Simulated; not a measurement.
Values are calculated unless marked as measured or tabulated.
Species: Am. Configuration: [Rn] 5f5 7s1 7p3 (not the ground configuration).

Level of theory: Dirac Kohn-Sham, PBE, spin-unpolarised, spherical densities, finite nucleus; open shells are shared between the two j in proportion to 2j + 1; Fermi nuclear charge, rms radius 5.9048 fm (a radial shooting solver on a logarithmic mesh with Libxc functionals).

Energy parts (hartree):
part                       energy
total                 -30495.3978
kinetic                37959.9724
electron-nucleus      -79222.9645
Hartree                11274.9450
exchange-correlation    -507.3507

Orbitals (lengths in bohr, moments of r in powers of bohr; <r^-3> diverges for s and p1/2; r(90%) holds 90 % of the orbital's charge):
orbital,occ.,eigenvalue (hartree),<r^-3>,r(90%)
1s1/2,2,-4597.079,-,0.0242
2s1/2,2,-869.6644,-,0.0853
2p1/2,2,-840.6051,-,0.0737
2p3/2,4,-675.4552,39730,0.0878
3s1/2,2,-222.2315,-,0.207
3p1/2,2,-208.7500,-,0.199
3p3/2,4,-170.3780,9995,0.226
3d3/2,4,-148.8676,1785,0.201
3d5/2,6,-141.2233,1347,0.209
4s1/2,2,-58.09492,-,0.435
4p1/2,2,-51.91047,-,0.437
4p3/2,4,-41.74343,2685,0.489
4d3/2,4,-31.86453,453.0,0.495
4d5/2,6,-30.01398,332.3,0.510
4f5/2,6,-17.01366,83.74,0.512
4f7/2,8,-16.51801,78.03,0.519
5s1/2,2,-13.49749,-,0.884
5p1/2,2,-11.02715,-,0.922
5p3/2,4,-8.52089,659.5,1.03
5d3/2,4,-4.87878,93.80,1.17
5d5/2,6,-4.50260,67.81,1.21
5f5/2,2.14286,-0.62112,8.865,1.87
5f7/2,2.85714,-0.57117,8.076,1.92
6s1/2,2,-2.33351,-,1.92
6p1/2,2,-1.58504,-,2.14
6p3/2,4,-1.14540,111.4,2.46
7s1/2,1,-0.29821,-,4.89
7p1/2,1,-0.15461,-,6.05
7p3/2,2,-0.10962,11.35,6.99

The highest occupied level is 7p3/2 at -2.983 eV. The density falls to 0.001 e/bohr^3 at r = 5.93 bohr. The electron density at the nucleus is 7.883e+06 e/bohr^3. Summed over all electrons, <r^2> = 132.0 bohr^2, which gives a Langevin (diamagnetic) susceptibility term of -105 x 10^-6 cm^3/mol.

Timing: the run behind this took 0.22 s on one thread (processor not recorded).
